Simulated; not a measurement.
Question: The mean radii <r> (bohr) of the occupied orbitals of an atom or ion are listed with their occupations. All-electron calculation, scalar-relativistic Kohn-Sham, LB94 model potential, spin-polarised, spherical densities, finite nucleus; Fermi nuclear charge, rms radius of each element as measured or else 0.836 A^(1/3) + 0.57 fm. Program: a radial shooting solver on a logarithmic mesh with Libxc functionals.

orbital  occ.      <r>
1s down     1  0.01179
1s up       1  0.01179
2s up       1  0.04938
2s down     1  0.04938
2p up       3  0.04737
2p down     3  0.04737
3s up       1   0.1265
3s down     1   0.1265
3p up       3   0.1322
3p down     3   0.1322
3d up       5   0.1204
3d down     5   0.1204
4s up       1   0.2538
4s down     1   0.2536
4p up       3   0.2697
4p down     3   0.2696
4d up       2   0.2674

Name the element and its charge. Open shells, if any, are filled with parallel spins first.

Answer: Z = 101, mendelevium, charge +63: Md63+ in [Kr] 4d2. The 1s radius gives Z: for a bare nucleus <r> = (2 gamma + 1)/(2Z) with gamma = sqrt(1 - (Z/c)^2), 0.01164 bohr for Z = 101, and screening makes it slightly larger (0.01179 here). The occupations add up to 38, and the charge is Z minus that.

Run time: the run behind this took 0.18 s of wall time on one thread (processor not recorded).
